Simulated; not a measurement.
Family: paddlewheels M2(formate)4. Isolated molecules, 0 K electronic values unless said otherwise. Each species was relaxed from one start; no search for lower structures was made at this level. Multiplicities of some members were assumed. In the def2 sets, heavy atoms carry core potentials.

The HOMO–LUMO gap from two functionals at the same geometries (r2SCAN-D4/def2-SVP), both: PBE-D3(BJ)/def2-TZVP and r2SCAN-D4/def2-TZVP.

```csv
species,PBE-D3(BJ)/def2-TZVP (eV)
"MoMo, multiplicity 1 (Mo2(HCO2)4)",2.36
"WW, multiplicity 1 (W2(HCO2)4)",2.64
"MoW, multiplicity 1",2.48
"RhRh, multiplicity 1 (Rh2(HCO2)4)",1.01
"ZnZn, multiplicity 1",5.23
```

Q: What does r2SCAN-D4/def2-TZVP give for each?

A: 
- MoMo, multiplicity 1 (Mo2(HCO2)4): 2.39
- WW, multiplicity 1 (W2(HCO2)4): 2.69
- MoW, multiplicity 1: 2.52
- RhRh, multiplicity 1 (Rh2(HCO2)4): 1.36
- ZnZn, multiplicity 1: 5.80
Over these rows, drawn at random from the members with no instability flagged (it was tested for open shells, ions and some series alone), PBE minus r2SCAN-D4: mean -0.21 eV, from -0.56 eV to -0.03 eV.
